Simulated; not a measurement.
C₁₃H₁₇LaN₂⁻, that is LaCp2(fmdMe) with one electron more. The state is a doublet with charge -1. Geometry r2SCAN-D4/def2-SVP, that of the neutral singlet; atoms count from 1.

```xyz
33

La   -0.137    0.299   -0.320
C     0.824    2.452    1.286
C    -0.576    2.666    1.204
C    -0.889    3.029   -0.135
C     0.322    3.044   -0.879
C     1.380    2.687    0.000
H     1.379    2.171    2.183
H    -1.285    2.591    2.032
H    -1.878    3.292   -0.517
H     0.422    3.315   -1.932
H     2.440    2.634   -0.259
C    -1.207   -1.853   -1.859
C    -0.072   -1.420   -2.592
C    -0.353   -0.129   -3.117
C    -1.666    0.233   -2.712
C    -2.192   -0.832   -1.932
H    -1.309   -2.809   -1.341
H     0.846   -1.991   -2.746
H     0.305    0.464   -3.757
H    -2.188    1.154   -2.980
H    -3.193   -0.875   -1.496
N     1.575   -1.179    0.790
C     2.915   -1.703    0.821
C     0.706   -1.574    1.711
N    -0.541   -1.123    1.720
C    -1.443   -1.578    2.746
H     3.156   -2.258   -0.105
H     3.072   -2.396    1.672
H     3.664   -0.895    0.910
H     1.032   -2.301    2.496
H    -1.806   -0.740    3.369
H    -0.965   -2.311    3.426
H    -2.337   -2.063    2.313
```

In the def2 sets La takes a core potential; there is no spin–orbit coupling. Single mean-field runs in def2-TZVP are fitted with def2-universal-jkfit. The highest occupied level of the charge -1 doublet lies above zero (up to 1.38 eV). Energy differences disagree on whether the electron is bound (positive means bound): -0.09 eV (vertical, to the charge 0 singlet, at PBE0-D4/def2-TZVP), but 0.05 eV at PBE-D4/def2-TZVP.

Question: Estimate the Mulliken populations of the heavy atoms from the PBE0/def2-TZVP orbitals of the program.

Answer: 
```
atom  charge (e)  spin (α − β)  d electrons
 La1        0.50          0.99         1.67
  C2       -0.19          0.03            –
  C3       -0.21          0.00            –
  C4       -0.21         -0.01            –
  C5       -0.20         -0.01            –
  C6       -0.22          0.02            –
 C12       -0.19          0.02            –
 C13       -0.20         -0.02            –
 C14       -0.21          0.00            –
 C15       -0.20          0.00            –
 C16       -0.23          0.03            –
 N22       -0.33         -0.01            –
 C23       -0.26         -0.01            –
 C24        0.17          0.00            –
 N25       -0.33         -0.01            –
 C26       -0.26         -0.01            –
```
Mulliken values and Mayer orders depend strongly on the basis.

Question: Where does the spin sit?

Answer: Summed by element: La 0.99, C 0.04, H -0.01, N -0.02, of 1 unpaired in all. Largest on single atoms: La1 0.99, C16 0.03, C2 0.03.

Question: And the Mayer bond orders between bonded heavy atoms (over 0.3)?

Answer: La1–N22 0.45 (2.52 Å); La1–N25 0.45 (2.52 Å); C2–C3 1.32 (1.42 Å); C2–C6 1.30 (1.42 Å); C3–C4 1.35 (1.42 Å); C4–C5 1.31 (1.42 Å); C5–C6 1.33 (1.42 Å); C12–C13 1.32 (1.42 Å); C12–C16 1.31 (1.42 Å); C13–C14 1.35 (1.42 Å); C14–C15 1.30 (1.42 Å); C15–C16 1.32 (1.42 Å); N22–C23 0.99 (1.44 Å); N22–C24 1.39 (1.33 Å); C24–N25 1.40 (1.33 Å); N25–C26 0.99 (1.44 Å).
